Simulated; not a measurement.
Results of a calculation; reference values are marked as such.
Coulomb parameter of the 5f shell of the mendelevium ion Md3+ in the model configuration [Rn] 5f11 6d1, as a second difference U = [E(n + 0.25) + E(n - 0.25) - 2 E(n)] / (0.25)^2 with all orbitals relaxed. "Bare": the charge of the atom changes with n. "Screened": the 6d shell takes up the change at fixed total charge, which measures U(5f,5f) + U(6d,6d) - 2 U(5f,6d). Code: a radial shooting solver on a logarithmic mesh with Libxc functionals. Model: scalar-relativistic Kohn-Sham, r2SCAN, spin-unpolarised, spherical densities, finite nucleus; meta-GGA in the generalised Kohn-Sham scheme; Fermi nuclear charge, rms radius 5.89 fm (estimated from 0.836 A^(1/3) + 0.57 fm).

start: configuration [Rn] 5f11 6d1; E - E(n) (eV) 0.000
bare +0.25: configuration [Rn] 5f11.25 6d1; E - E(n) (eV) -9.742
bare -0.25: configuration [Rn] 5f10.75 6d1; E - E(n) (eV) 10.779
screened +0.25: configuration [Rn] 5f11.25 6d0.75; E - E(n) (eV) -3.929
screened -0.25: configuration [Rn] 5f10.75 6d1.25; E - E(n) (eV) 4.137

U(bare) = 16.582 eV, U(screened by 6d) = 3.332 eV, against the Slater integral F0(5f,5f) = 24.654 eV with frozen orbitals.

Time and hardware: 5 timed runs behind this took 0.13 to 0.16 s of wall time each (median 0.14 s), on one thread (processor not recorded).
